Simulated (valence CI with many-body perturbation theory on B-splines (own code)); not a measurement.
# Md⁸⁸⁺: electric-dipole lines

Method: valence CI with perturbative core correlation (CI+MBPT): three valence electrons over a frozen Dirac-Fock core [Ne], radial functions for each j: 11 s, 11 p, 10 d, 8 f, 5 g, 2 h, with the one-electron correlation potential Σ1 (screened to all orders), the two-electron term Σ2, the three-electron term Σ3, Breit, model QED; selected single and double excitations, second order for the rest, scaled by the run's own slope (own B-spline code, finite nucleus).

No measured spectrum was set against this ion. As an estimate, large intervals hold to a few tenths of a per cent, small ones and those within an open d or f shell to about a per cent.

Lines 201 to 250 of 578 in falling wavelength, among levels below 61755 × 10³ cm⁻¹, chosen from the strongest by gf and those to the six lowest levels. Wavelengths and rates use the calculated energies. Electric multipoles are in the length gauge, E1 and E2 with the static RPA response of the core. Weak lines are less certain than strong ones. Lines between different terms over intervals too small for the method are left out, as are lines whose strength nearly cancels. The highest levels of a list are the least certain.

Levels are named by their leading jj configuration (3d3/2^4 stands for four electrons in 3d with j = 3/2), which in mixed levels can hold well under half, so a name can repeat and another be missing. Letters in brackets count levels of one name in rising energy.

```csv
λ vac (Å),Upper,Lower,A (s⁻¹),S (a.u.) with core polarisation,S without
6.333,(3p3/2 3d5/2^2) J=5/2 [a],(3s 3d5/2^2) J=7/2,1.17e+13,8.82e-03,8.92e-03
6.329,(3p3/2 3d3/2 3d5/2) J=5/2 [a],(3s 3d3/2 3d5/2) J=5/2 [b],1.16e+13,8.75e-03,8.84e-03
6.326,(3p3/2 3d3/2 3d5/2) J=5/2 [b],(3s 3d3/2 3d5/2) J=5/2 [b],8.38e+12,6.28e-03,6.35e-03
6.324,(3p3/2 3d5/2^2) J=7/2 [a],(3s 3d5/2^2) J=7/2,7.82e+12,7.81e-03,7.90e-03
6.321,(3p3/2 3d3/2 3d5/2) J=9/2 [a],(3s 3d3/2 3d5/2) J=7/2 [a],1.79e+13,2.24e-02,2.26e-02
6.320,(3p3/2^2 3d5/2) J=7/2,(3s 3p3/2 3d5/2) J=7/2 [b],1.06e+13,1.06e-02,1.07e-02
6.320,(3p3/2^2 3d3/2) J=7/2,(3s 3p3/2 3d3/2) J=5/2 [c],7.04e+13,7.01e-02,7.09e-02
6.319,(3p3/2^2 3d5/2) J=9/2,(3s 3p3/2 3d5/2) J=7/2 [b],4.31e+13,5.36e-02,5.42e-02
6.314,(3s 3p3/2^2) J=5/2,(3s^2 3p3/2) J=3/2,1.40e+13,1.05e-02,1.06e-02
6.312,(3p1/2 3p3/2^2) J=3/2,(3s 3p1/2 3p3/2) J=1/2,1.85e+13,9.18e-03,9.28e-03
6.309,(3p3/2 3d5/2^2) J=9/2,(3s 3d5/2^2) J=7/2,1.50e+13,1.86e-02,1.88e-02
6.308,(3p3/2^2 3d3/2) J=3/2 [a],(3s 3p3/2 3d3/2) J=3/2 [b],1.14e+13,5.65e-03,5.71e-03
6.303,(3p3/2 3d3/2 3d5/2) J=11/2,(3s 3d3/2 3d5/2) J=9/2,6.15e+13,9.13e-02,9.23e-02
6.302,(3p3/2 3d3/2 3d5/2) J=7/2 [b],(3s 3d3/2 3d5/2) J=5/2 [b],2.75e+13,2.72e-02,2.75e-02
6.300,(3p1/2 3p3/2 3d5/2) J=3/2 [a],(3s 3p1/2 3d5/2) J=3/2,1.51e+13,7.48e-03,7.56e-03
6.300,(3p3/2 3d3/2 3d5/2) J=7/2 [b],(3s 3d3/2 3d5/2) J=7/2 [b],2.00e+13,1.97e-02,1.99e-02
6.297,(3p3/2 3d3/2^2) J=7/2,(3s 3d3/2^2) J=5/2,7.17e+13,7.07e-02,7.15e-02
6.297,(3p3/2 3d3/2^2) J=5/2,(3s 3d3/2^2) J=5/2,7.89e+12,5.83e-03,5.89e-03
6.293,(3p3/2 3d5/2^2) J=5/2 [a],(3s 3d5/2^2) J=5/2,1.58e+13,1.16e-02,1.18e-02
6.290,(3p1/2 3p3/2 3d5/2) J=7/2 [a],(3s 3p1/2 3d5/2) J=7/2,3.26e+12,3.21e-03,3.24e-03
6.290,(3p3/2^2 3d5/2) J=1/2,(3s 3p3/2 3d5/2) J=1/2,9.17e+12,2.25e-03,2.28e-03
6.289,(3s 3p1/2 3d3/2) J=3/2 [a],(3s 3p1/2^2) J=1/2,9.72e+10,4.78e-05,4.81e-05
6.289,(3s 3p3/2 3d3/2) J=5/2 [a],(3s 3p1/2 3p3/2) J=3/2 [b],8.53e+12,6.28e-03,6.35e-03
6.286,(3p1/2 3p3/2 3d3/2) J=5/2 [b],(3s 3p1/2 3d3/2) J=3/2 [b],2.02e+13,1.48e-02,1.50e-02
6.285,(3p3/2 3d5/2^2) J=7/2 [a],(3s 3d5/2^2) J=5/2,2.95e+13,2.89e-02,2.93e-02
6.281,(3s 3p3/2 3d5/2) J=3/2 [a],(3s^2 3d5/2) J=5/2,4.78e+12,2.34e-03,2.36e-03
6.280,(3p3/2 3d3/2 3d5/2) J=5/2 [c],(3s 3d3/2 3d5/2) J=3/2 [b],1.17e+13,8.56e-03,8.65e-03
6.278,(3p1/2 3p3/2 3d5/2) J=5/2 [a],(3s 3p1/2 3d5/2) J=5/2 [b],1.00e+13,7.36e-03,7.44e-03
6.278,(3p3/2 3d5/2^2) J=11/2,(3s 3d5/2^2) J=9/2,3.88e+13,5.69e-02,5.75e-02
6.273,(3p3/2^2 3d3/2) J=5/2,(3s 3p3/2 3d3/2) J=3/2 [b],4.50e+13,3.29e-02,3.32e-02
6.272,(3p1/2 3p3/2 3d5/2) J=9/2,(3s 3p1/2 3d5/2) J=7/2,1.17e+13,1.42e-02,1.44e-02
6.267,(3p3/2 3d3/2 3d5/2) J=7/2 [b],(3s 3d3/2 3d5/2) J=9/2,7.04e+12,6.84e-03,6.92e-03
6.267,(3p3/2^2 3d3/2) J=1/2,(3s 3p3/2 3d3/2) J=3/2 [b],9.41e+12,2.29e-03,2.31e-03
6.266,(3p1/2 3p3/2 3d3/2) J=5/2 [a],(3s 3p1/2 3d3/2) J=5/2,5.47e+12,3.98e-03,4.03e-03
6.264,(3p3/2 3d5/2^2) J=3/2 [a],(3s 3d5/2^2) J=1/2,2.14e+13,1.04e-02,1.05e-02
6.263,(3p3/2 3d5/2^2) J=1/2,(3s 3d5/2^2) J=3/2,4.11e+13,9.97e-03,1.01e-02
6.261,(3p3/2^2 3d3/2) J=3/2 [b],(3s 3p3/2 3d3/2) J=1/2 [b],4.58e+13,2.22e-02,2.24e-02
6.260,(3p3/2^2 3d5/2) J=5/2 [a],(3s 3p3/2 3d5/2) J=3/2 [b],3.36e+13,2.44e-02,2.47e-02
6.260,(3p1/2 3d3/2^2) J=5/2,(3p1/2^2 3d3/2) J=3/2,9.94e+12,7.22e-03,7.30e-03
6.260,(3d3/2^2 3d5/2) J=5/2 [a],(3p1/2 3d3/2 3d5/2) J=3/2 [b],3.92e+12,2.84e-03,2.88e-03
6.259,(3p3/2 3d3/2 3d5/2) J=3/2 [b],(3s 3d3/2 3d5/2) J=3/2 [b],1.22e+13,5.88e-03,5.95e-03
6.258,(3p3/2 3d3/2 3d5/2) J=7/2 [a],(3s 3d3/2 3d5/2) J=5/2 [a],2.18e+13,2.11e-02,2.13e-02
6.255,(3p3/2 3d3/2 3d5/2) J=3/2 [c],(3s 3d3/2 3d5/2) J=1/2,2.36e+13,1.14e-02,1.15e-02
6.248,(3p3/2 3d3/2^2) J=3/2 [b],(3s 3d3/2^2) J=1/2,5.38e+13,2.59e-02,2.62e-02
6.246,(3p3/2 3d3/2 3d5/2) J=7/2 [c],(3s 3d3/2 3d5/2) J=5/2 [b],1.45e+13,1.40e-02,1.41e-02
6.242,(3p3/2 3d3/2 3d5/2) J=5/2 [c],(3s 3d3/2 3d5/2) J=5/2 [b],1.11e+13,8.00e-03,8.09e-03
6.237,(3p1/2 3p3/2^2) J=3/2,(3s 3p1/2 3p3/2) J=3/2 [b],4.26e+12,2.04e-03,2.06e-03
6.232,(3s 3p3/2 3d3/2) J=3/2 [b],(3s^2 3d3/2) J=3/2,1.60e+13,7.65e-03,7.73e-03
6.231,(3p3/2 3d3/2^2) J=5/2,(3p1/2 3p3/2 3d3/2) J=3/2 [b],4.53e+13,3.24e-02,3.28e-02
6.230,(3p3/2 3d3/2 3d5/2) J=5/2 [a],(3s 3d3/2 3d5/2) J=3/2 [a],2.27e+13,1.63e-02,1.65e-02
```

Run time: a run of the calculation behind this took 65 s of wall time on one thread of Arm Neoverse V1. The host was shared, so the time is rough.
